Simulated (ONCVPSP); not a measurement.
Building the ONCV potential for vanadium (PBE, scalar-relativistic).

ONCVPSP 4.0.1 input, shortened (lines: element, Z, core and valence counts, functional; n l f; lmax; l rc ep ncon nbas qcut; lloc lpopt rc5 dvloc0; l nproj debl; icmod fcfact rcfact), PBE, scalar-relativistic:

```
  V 23.00    5    2        4      upf
    1    0    2.00
    2    0    2.00
    2    1    6.00
    3    0    2.00
    3    1    6.00
    3    2    3.00
    4    0    1.50
    2
    0    2.75    0.00    3    7    2.70
    1    2.70    0.36    4    7    2.70
    2    2.30    0.00    3    8    5.60
    4    5    1.85    1.00
    0    2    0.40
    1    2    2.60
    2    2    2.10
    3    3.50    1.00
```

In the p channel the program set the typed energies aside and used 0.050, 2.650 Ha.

All-electron outer shells of the reference configuration (PBE, scalar-relativistic, ld1.x):

```
shell  level (eV)  outermost node (bohr)  outermost maximum (bohr)
   3p      -47.66                   0.35                      0.84
   3d       -8.73                      –                      0.90
   4s       -7.70                   1.17                      2.69
```

(1) Estimate the cutoffs (Ha) at which the residual kinetic energy of the hardest occupied pseudo-wave falls to 1 and 0.1 mHa per electron.

(2) Does the potential have ghost states?

(3) Which valence shell sets the plane-wave cutoff?

(4) Tests: 3d3 4s2; 3d3 4s1; 3d3 4s0; 3d4 4s1. Which has the largest error in its energy relative to the reference configuration, and how large is it?

Answers

(1) 14 Ha and 19 Ha. The cutoffs count occupied waves only; projector 2 of the d channel, the hardest unoccupied one, needs 35 Ha at the loose tolerance.

(2) No bound ghost flagged; GHOST(+) flagged for s at 37.6 eV, p at 109.0 eV.

(3) 3d: 14 Ha for 1 mHa per electron, against 3 Ha for 4s.

(4) 3d3 4s0, with +87 meV (all-electron minus pseudo) on +18.94 eV.

Run time: the ONCVPSP run behind this needed 3.6 s on one thread (processor not recorded).
